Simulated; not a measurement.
Cf II, 97 electrons, occupied as [Rn] 5f9 7s2 (not the ground configuration). Calculated with a radial shooting solver on a logarithmic mesh with Libxc functionals: Dirac Kohn-Sham, LDA (Slater exchange, Perdew-Wang correlation), spin-unpolarised, spherical densities, finite nucleus; open shells are shared between the two j in proportion to 2j + 1; Fermi nuclear charge, rms radius 5.84 fm (estimated from 0.836 A^(1/3) + 0.57 fm).

Normalised radial functions P(r) = r R(r) (large component), r in bohr:

r	6s1/2	5f5/2	5f7/2
0.0005125	0.0556	0.0000	0.0000
0.0006014	0.0617	0.0000	0.0000
0.0007001	0.0679	0.0000	0.0000
0.0008216	0.0748	0.0000	0.0000
0.0009641	0.0823	0.0000	0.0000
0.001131	0.0901	0.0000	0.0000
0.001317	0.0979	0.0000	0.0000
0.001546	0.1063	0.0000	0.0000
0.001814	0.1147	0.0000	0.0000
0.002129	0.1229	0.0000	0.0000
0.002478	0.1302	0.0000	0.0000
0.002908	0.1370	0.0000	0.0000
0.003413	0.1423	0.0000	0.0000
0.003973	0.1453	0.0000	0.0000
0.004662	0.1456	0.0000	0.0000
0.005471	0.1420	0.0000	0.0000
0.00642	0.1335	0.0001	0.0000
0.007474	0.1200	0.0001	0.0001
0.008771	0.0990	0.0002	0.0001
0.01029	0.0703	0.0003	0.0002
0.01208	0.0338	0.0005	0.0003
0.01406	-0.0077	0.0008	0.0006
0.0165	-0.0568	0.0013	0.0011
0.01937	-0.1082	0.0023	0.0019
0.02273	-0.1567	0.0039	0.0032
0.02646	-0.1934	0.0064	0.0054
0.03105	-0.2141	0.0107	0.0092
0.03643	-0.2073	0.0176	0.0153
0.04241	-0.1689	0.0278	0.0245
0.04977	-0.0925	0.0441	0.0394
0.05841	0.0150	0.0682	0.0618
0.06854	0.1364	0.1029	0.0942
0.0798	0.2386	0.1477	0.1365
0.09364	0.2983	0.2087	0.1948
0.1099	0.2767	0.2830	0.2665
0.129	0.1595	0.3658	0.3474
0.1501	-0.0238	0.4429	0.4242
0.1762	-0.2377	0.5071	0.4903
0.2067	-0.3898	0.5335	0.5214
0.2407	-0.4027	0.5041	0.4992
0.2824	-0.2427	0.4003	0.4055
0.3315	0.0566	0.2175	0.2340
0.389	0.3807	-0.0325	-0.0053
0.4528	0.5758	-0.3052	-0.2706
0.5314	0.5517	-0.5885	-0.5504
0.6236	0.2709	-0.8224	-0.7862
0.7318	-0.1778	-0.9711	-0.9420
0.8519	-0.6167	-1.0198	-1.0005
0.9997	-0.9488	-0.9808	-0.9733
1.173	-1.0697	-0.8728	-0.8763
1.377	-0.9880	-0.7258	-0.7380
1.603	-0.7884	-0.5752	-0.5929
1.881	-0.5376	-0.4253	-0.4457
2.207	-0.3162	-0.2966	-0.3169
2.57	-0.1655	-0.1991	-0.2174
3.015	-0.0711	-0.1227	-0.1377
3.539	-0.0253	-0.0701	-0.0813
4.153	-0.0073	-0.0366	-0.0441
4.834	-0.0018	-0.0178	-0.0224
5.673	-0.0003	-0.0074	-0.0097
6.657	0.0000	-0.0026	-0.0036
7.813	0.0000	-0.0007	-0.0011
9.095	0.0000	-0.0002	-0.0003
10.67	0.0000	0.0000	-0.0001

6s1/2: eigenvalue -67.787 eV, 5 radial nodes at r = 0.0137, 0.0572, 0.147, 0.323, 0.689 bohr, <r> = 1.29 bohr, 90 % of the charge inside 1.84 bohr. 5f5/2: eigenvalue -17.199 eV, 1 radial node at r = 0.382 bohr, <r> = 1.12 bohr, 90 % of the charge inside 1.79 bohr. 5f7/2: eigenvalue -15.471 eV, 1 radial node at r = 0.388 bohr, <r> = 1.16 bohr, 90 % of the charge inside 1.86 bohr.

Timing: the calculation behind this took 0.22 s (wall time) on one thread of Intel Xeon Platinum 8488C. The host was shared with other jobs, which can slow a run.
